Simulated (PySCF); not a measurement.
Sb (SMILES [Sb-]), charge -1, triplet (core potentials on Sb).

Here is a job for PySCF.
```python
from pyscf import gto, scf, dft, solvent

mol = gto.M(
    atom='''
Sb    0.00000000    0.00000000    0.00000000
''',
    basis='def2-tzvp',
    ecp={'Sb': 'def2-tzvp'},
    charge=-1,
    spin=2,
    verbose=3,
)

mf = dft.UKS(mol)
mf.xc = 'pbe'
mf = mf.PCM()
mf.with_solvent.method = 'IEF-PCM'
mf.with_solvent.eps = 35.688
mf.with_solvent.vdw_scale = 1.0
mf.kernel()
```

### Question
Predict the number of basis functions from PBE/def2-TZVP, IEF-PCM(acetonitrile) (PySCF).

### Answer
50

### Question
What is the computed <S^2> (PBE/def2-TZVP, IEF-PCM(acetonitrile))?

### Answer
2.003

These values belong to the state on which the SCF converged, which isn't shown to be the lowest.
